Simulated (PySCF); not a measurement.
InP (SMILES [P]=[In]), triplet, geometry from GFN2-xTB (such geometries of metal compounds can be far from the true shape) (core potentials on In).

Input for PySCF:
```python
from pyscf import gto, scf, dft

mol = gto.Mole()
mol.atom = '''
    In   -0.000000   -0.000000   -0.613897
    P     0.000000    0.000000    2.005398
'''
mol.basis = 'def2-svpd'
mol.ecp = {'In': 'def2-svpd'}
mol.charge = 0
mol.spin = 2
mol.verbose = 5
mol.build()

mf = dft.UKS(mol)
mf.xc = 'r2scan'
mf = mf.density_fit(auxbasis='def2-universal-jkfit')
mf.kernel()
mf.analyze()
```

### Question
What dipole moment does DF-R2SCAN/def2-SVPD run with PySCF give?

### Answer
3.19 D

### Question
Give the HOMO energy at the level DF-R2SCAN/def2-SVPD.

### Answer
-4.43 eV

These values belong to the state on which the SCF converged, which isn't shown to be the lowest.
